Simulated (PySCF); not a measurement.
Field gradients from PBE0/pcSseg-1 densities (PySCF, non-relativistic) at GFN2-xTB geometries, isolated species, one conformer each; χzz is the principal value of largest magnitude, with Q(14N) = 0.02044 b, Q(17O) = −0.0256 b. Where η is near 1, a small change in the tensor can flip the sign of χzz. GFN2-xTB bond lengths can be off by several hundredths of an ångström, more for odd bonds, and the gradients follow them. With so small a basis the couplings can be 20 % off.

(1) Rank these 14N sites by the size of the quadrupole coupling, smallest first.
A. The silicon-bound nitrogen of `C=CCN(C)[SiH2]O`
B. The imine nitrogen of `[H]/N=C/C(C)(C)[SiH2]O`
C. The silicon-bound nitrogen of `C=CC[Si@@H](O)NC`
D. The secondary amine nitrogen of `CCNCC1CC1`
E. The primary amine nitrogen of `C=CCC(C)(C)N`
F. The secondary amine nitrogen of `CC(C)(C)[C@@H]1CN1`

(2) These 17O couplings (χzz in MHz, η) are listed in rising order: (-11.65, 0.91); (-9.809, 0.28); (-9.051, 0.41); (-7.891, 0.53). Assign them to: the silanol oxygen of `C=CCN(C)[SiH2]O`; the ether oxygen of `N#CCCO[C@@H](F)CF`; the silanol oxygen of `[H]/N=C/C(C)(C)[SiH2]O`; the silyl ether oxygen of `C=N[SiH2]OC(C)C`.

Results:

(1) B (4.217 MHz), F (4.402 MHz), C (4.830 MHz), A (5.173 MHz), E (5.549 MHz), D (5.816 MHz).

(2) -11.65 MHz, η 0.91: the ether oxygen of `N#CCCO[C@@H](F)CF`; -9.809 MHz, η 0.28: the silyl ether oxygen of `C=N[SiH2]OC(C)C`; -9.051 MHz, η 0.41: the silanol oxygen of `C=CCN(C)[SiH2]O`; -7.891 MHz, η 0.53: the silanol oxygen of `[H]/N=C/C(C)(C)[SiH2]O`.

All sites together:

| nucleus | site | Vzz (au) | η | χzz (MHz) |
| --- | --- | --- | --- | --- |
| 14N | the primary amine nitrogen of C=CCC(C)(C)N | -1.155 | 0.10 | -5.549 |
| 14N | the secondary amine nitrogen of CCNCC1CC1 | -1.211 | 0.06 | -5.816 |
| 14N | the silicon-bound nitrogen of C=CC[Si@@H](O)NC | -1.006 | 0.42 | -4.830 |
| 14N | the secondary amine nitrogen of CC(C)(C)[C@@H]1CN1 | -0.917 | 0.61 | -4.402 |
| 14N | the silicon-bound nitrogen of C=CCN(C)[SiH2]O | -1.077 | 0.40 | -5.173 |
| 14N | the imine nitrogen of [H]/N=C/C(C)(C)[SiH2]O | -0.878 | 0.25 | -4.217 |
| 17O | the silanol oxygen of C=CCN(C)[SiH2]O | 1.505 | 0.41 | -9.051 |
| 17O | the ether oxygen of N#CCCO[C@@H](F)CF | 1.937 | 0.91 | -11.65 |
| 17O | the silanol oxygen of [H]/N=C/C(C)(C)[SiH2]O | 1.312 | 0.53 | -7.891 |
| 17O | the silyl ether oxygen of C=N[SiH2]OC(C)C | 1.631 | 0.28 | -9.809 |

Time and hardware: 8 timed runs behind this (PBE0/pcSseg-1 NMR shielding; inputs of 16 to 20 atoms) needed 24 to 66 s of wall time each (median 46 s), on one thread of various Arm Neoverse processors (where recorded). Some hosts were shared with other jobs.
